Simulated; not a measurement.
Abstraction of Cl: C2H5ClGe + C2H6Ga → C2H5Ge + C2H6ClGa

Gas-phase species: C2H5ClGe `C=[CH][GeH2][Cl]`, singlet; C2H6Ga `C[CH2][GaH]`, doublet; C2H5Ge `C=[CH][GeH2]`, doublet; C2H6ClGa `C[CH2][GaH][Cl]`, singlet. A radical takes Cl: the energy is the difference in strength between the Ge–Cl bond broken and the Ga–Cl bond made.

Shapes, held fixed at every level: PBE0-D4/def2-TZVP. Flexible molecules stand in one conformer, not always the lowest. Programs: an electronic-structure code. The zero-point and thermal change to 298 K, harmonic and unscaled (PBE0-D4/def2-TZVP), is 0.0 kJ/mol.

Task: Estimate ΔH(298 K) of this reaction.

Result: B2PLYP/def2-TZVPP gives ΔH(298 K) = -47.0 kJ/mol; the levels span -52.6 to -45.2. The median of the levels is -47.1. No measured value is set beside it here. Spin contamination: C2H5Ge (⟨S²⟩ up to 0.88). Open shells run unrestricted. Relativity is left out for Ga, Ge. Outer-core shells of Ga, Ge are correlated, in sets that cover them unevenly. Core time is wall time times threads, on shared x86 and Arm servers, and rough.

```tsv
level	kind	ΔH(298 K) (kJ/mol)	core time (sum over the molecules)
SPW92/def2-TZVPP	LDA	-47.6	16 s
r2SCAN-D4/def2-TZVPP	meta-GGA	-52.6	49 s
BHLYP-D4/def2-TZVPP	global hybrid	-47.1	34 s
r2SCAN0-D4/def2-TZVPP	global hybrid	-51.9	54 s
wB97M-V/def2-TZVPP	range-separated hybrid	-45.2	1.8 min
wB97X-V/def2-TZVPP	range-separated hybrid	-45.7	81 s
B2PLYP/def2-TZVPP	double hybrid	-47.0	52 s
```

Cost: 32 timed runs behind this (inputs of 8 to 10 atoms) needed 0.65 s to 1.8 min of wall time each (median 3.1 s), on 4 threads of various Intel Xeon processors (where recorded). Among them: BHLYP-D4/def2-TZVPP single point (4 runs), 1.5 to 2.9 s each; PBE0-D4/def2-TZVP vibrational analysis (4 runs), 48 s to 1.8 min each. This isn't a like-for-like benchmark. Some hosts were shared with other jobs. The program was a development build.
